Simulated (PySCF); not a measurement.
All of these have the formula C5H7ClO. Method used: TDDFT PBE0/def2-SVPD, vertical, gas phase, core orbitals frozen in the response (PySCF 2.14.0, density-fitted response routines). Geometries: GFN2-xTB; one conformer of each isolated species. Triplets are in the Tamm–Dancoff approximation.

Question: Rank by computed lowest singlet excitation energy, lowest first.
A. `C[C@@H]1C[C@@H]1C(=O)Cl`
B. `CC(C)(Cl)C=C=O`
C. `C1CC=C(Cl)OC1`
D. `CC/C=C\C(=O)Cl`
E. `CC(=O)/C(C)=C/Cl`

Answer: B (3.66 eV), E (3.81 eV), D (4.31 eV), A (5.18 eV), C (5.85 eV).

| SMILES | S1 (eV) | LUMO (eV) | f (S1) | T1 (eV) | α (au) | S1 mainly |
| --- | --- | --- | --- | --- | --- | --- |
| CC(C)(Cl)C=C=O | 3.66 | -1.41 | 0.000 | 3.27 | 77.7 | H→L (98%) |
| CC(=O)/C(C)=C/Cl | 3.81 | -1.91 | 0.000 | 3.29 | 79.7 | H→L (96%) |
| CC/C=C\C(=O)Cl | 4.31 | -2.24 | 0.000 | 3.45 | 81.3 | H-1→L (87%) |
| C[C@@H]1C[C@@H]1C(=O)Cl | 5.18 | -1.12 | 0.001 | 4.68 | 75.6 | H→L (95%) |
| ClC1=CCCCO1 | 5.85 | 0.34 | 0.011 | 4.19 | 75.0 | H→L (57%) |

H and L stand for HOMO and LUMO.

- `CC(C)(Cl)C=C=O`: Löwdin shares by element: HOMO carbon 57% or more, oxygen 20%, chlorine 15%; LUMO carbon 51% or more, oxygen 31%, hydrogen 6% or more.
- `CC(=O)/C(C)=C/Cl`: Löwdin shares by element: HOMO oxygen 61%, carbon 30% or more; LUMO carbon 59% or more, oxygen 22% (atoms not listed hold the other 20%).
- `CC/C=C\C(=O)Cl`: Löwdin shares by element: HOMO (one of a set within 0.03 eV) carbon 63% or more, oxygen 11% (atoms not listed hold the other 26%); LUMO carbon 62% or more, oxygen 18% (atoms not listed hold the other 20%).
- `C[C@@H]1C[C@@H]1C(=O)Cl`: S1 has the pattern of n→π* at C=O.
- `ClC1=CCCCO1`: Löwdin shares by element: HOMO carbon 54% or more, oxygen 17%, chlorine 12% (atoms not listed hold the other 16%); LUMO carbon 42% or more, chlorine 10% (atoms not listed hold the other 48%).

Time and hardware: 5 timed runs behind this (TDDFT PBE0/def2-SVPD; inputs of 14 atoms) needed 29 to 63 s of wall time each (median 33 s), on one thread of various Arm Neoverse and Intel Xeon processors (where recorded). Some hosts were shared with other jobs, which can slow a run.
